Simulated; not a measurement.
Neutral nobelium inside a hard spherical wall (all orbitals vanish at R), configuration held at [Rn] 5f14 7s2 and not refilled when levels cross. Calculated with a radial shooting solver on a logarithmic mesh with Libxc functionals: scalar-relativistic Kohn-Sham, LDA (Slater exchange, VWN5 correlation), spin-polarised, spherical densities, finite nucleus; Fermi nuclear charge, rms radius 5.9 fm (estimated from 0.836 A^(1/3) + 0.57 fm). Eigenvalues in eV for spin up, with the zero of energy where the potential of the charges vanishes at infinity; a dash marks a level that is unbound or too diffuse for the functional's potential to be trusted. A positive occupied level is held by the wall or, in an anion where self-interaction has pushed it up, behind a barrier. The pressure on the wall is -dE/dV.

R (bohr) = free: E (hartree) -36524.3053; kinetic (hartree) 45117.352; e(6s) -63.970; e(6p) -25.904; e(5f) -5.998; e(7s) -4.330; e(7p, empty) -0.847; e(6d, empty) -0.426; pressure (GPa) 0
R (bohr) = 20: E (hartree) -36524.3053; kinetic (hartree) 45117.352; e(6s) -63.970; e(6p) -25.904; e(5f) -5.998; e(7s) -4.330; e(7p, empty) -0.846; e(6d, empty) -0.425; pressure (GPa) < 0.0001
R (bohr) = 15: E (hartree) -36524.3053; kinetic (hartree) 45117.352; e(6s) -63.969; e(6p) -25.903; e(5f) -5.997; e(7s) -4.329; e(7p, empty) -0.825; e(6d, empty) -0.416; pressure (GPa) < 0.0001
R (bohr) = 12: E (hartree) -36524.3052; kinetic (hartree) 45117.354; e(6s) -63.956; e(6p) -25.889; e(5f) -5.984; e(7s) -4.319; e(7p, empty) -0.730; e(6d, empty) -0.376; pressure (GPa) 0.00244
R (bohr) = 10: E (hartree) -36524.3041; kinetic (hartree) 45117.366; e(6s) -63.884; e(6p) -25.819; e(5f) -5.913; e(7s) -4.259; e(7p, empty) -0.475; e(6d, empty) -0.256; pressure (GPa) 0.0294
R (bohr) = 8: E (hartree) -36524.2958; kinetic (hartree) 45117.435; e(6s) -63.547; e(6p) -25.487; e(5f) -5.581; e(7s) -3.940; e(7p, empty) 0.402; e(6d, empty) 0.185; pressure (GPa) 0.357
R (bohr) = 4: E (hartree) -36523.6166; kinetic (hartree) 45120.660; e(6s) -57.370; e(6p) -19.710; e(5f) 0.711; e(7s) 7.506; e(7p, empty) 20.978; e(6d, empty) 8.874; pressure (GPa) 130
R (bohr) = 3: E (hartree) -36521.2943; kinetic (hartree) 45130.996; e(6s) -47.488; e(6p) -9.874; e(5f) 11.636; e(7s) 34.094; e(7p, empty) 60.195; e(6d, empty) 24.329; pressure (GPa) 1330
R (bohr) = 2.5: E (hartree) -36516.7685; kinetic (hartree) 45149.878; e(6s) -34.600; e(6p) 4.806; e(5f) 26.345; e(7s) 74.586; e(7p, empty) 113.65; e(6d, empty) 46.261; pressure (GPa) 5600
R (bohr) = 2: E (hartree) -36502.0674; kinetic (hartree) 45206.231; e(6s) -3.577; e(6p) 43.986; e(5f) 59.385; e(7s) 177.74; e(7p, empty) 239.95; e(6d, empty) 101.88; pressure (GPa) 30700
R (bohr) = 1.5: E (hartree) -36441.0000; kinetic (hartree) 45422.308; e(6s) 101.85; e(6p) 181.39; e(5f) 148.40; e(7s) 491.34; e(7p, empty) 601.24; e(6d, empty) 279.71; pressure (GPa) 258000

Cost: 11 timed runs behind this took 0.37 to 0.6 s of wall time each (median 0.45 s), on one thread (processor not recorded).
